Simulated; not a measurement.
Reactions of H7NOSiSn (`[OH][SnH2][NH][SiH3]`).

Computed with an electronic-structure code on PBE0-D4/def2-TZVP structures; ΔE is electronic, products minus reactants. CBS: MP2 limit from def2 TZ/QZ plus the TZ coupled-cluster correction, frozen cores. This one scheme is used for every species. DFT in def2-TZVPP. Elements past krypton have def2 core potentials. For Ga, Se, Sn outer-core shells are correlated without core-valence functions, which leaves a few kJ/mol of doubt a bond. Scalar relativity is left out up to krypton. One conformer a species, not always the lowest.

| reaction | CCSD/CBS(def2) (kJ/mol) | B2PLYP (kJ/mol) |
| --- | --- | --- |
| `[OH][SnH2][NH][SiH3]` + H–F → `[OH][SnH2][F]` + `N[SiH3]` | -44 | -56 |
| `[OH][SnH2][NH][SiH3]` + HCl → `[OH][SnH2][Cl]` + `N[SiH3]` | -80 | -84 |
| `[OH][SnH2][NH][SiH3]` + BH₃ → `[BH2][SnH2][OH]` + `N[SiH3]` | 29 | 27 |
| `[OH][SnH2][NH][SiH3]` + `CCS` → `CCS[SiH3]` + `[NH2][SnH2][OH]` | 12 | 11 |
| `[OH][SnH2][NH][SiH3]` + `O[Si]1(Cl)CO1` → `[SiH3]O[Si]1(Cl)CO1` + `[NH2][SnH2][OH]` | -39 | -40 |
| `[OH][SnH2][NH][SiH3]` + `N[SiH](Cl)Cl` → `[SiH3]N[SiH](Cl)Cl` + `[NH2][SnH2][OH]` | 11 | 11 |
| `[OH][SnH2][NH][SiH3]` + `[SiH3]C[SeH]` → `[SiH3]C[Se][SiH3]` + `[NH2][SnH2][OH]` | 8 | 10 |
| `[OH][SnH2][NH][SiH3]` + `[SiH3][GaH][SH]` → `[SiH3][S][GaH][SiH3]` + `[NH2][SnH2][OH]` | 6 | 8 |
| `[OH][SnH2][NH][SiH3]` + `CO[SiH2]Cl` → `CO[SiH]([SiH3])Cl` + `[NH2][SnH2][OH]` | 71 | 70 |

Task: Give the CCSD(T)/CBS values in the same order. (An estimate is asked.)

Result: The calculation gave: -41, -77, 30, 11, -37, 11, 6, 5, 69 kJ/mol.

Largest T1 diagnostic: 0.014, for `[OH][SnH2][F]`.

Wall-clock times of runs on species here (2 to 12 atoms): PBE0-D4/def2-TZVPP single point (21 runs), 0.15 to 7.5 s each; PBE0-D4/def2-TZVP vibrational analysis (18 runs), 1.2 s to 6.6 min each. They ran on 2 to 4 threads of various AMD EPYC, Arm Neoverse and Intel Xeon processors (where recorded). Some hosts were shared, so the times are rough. The program was a development build.
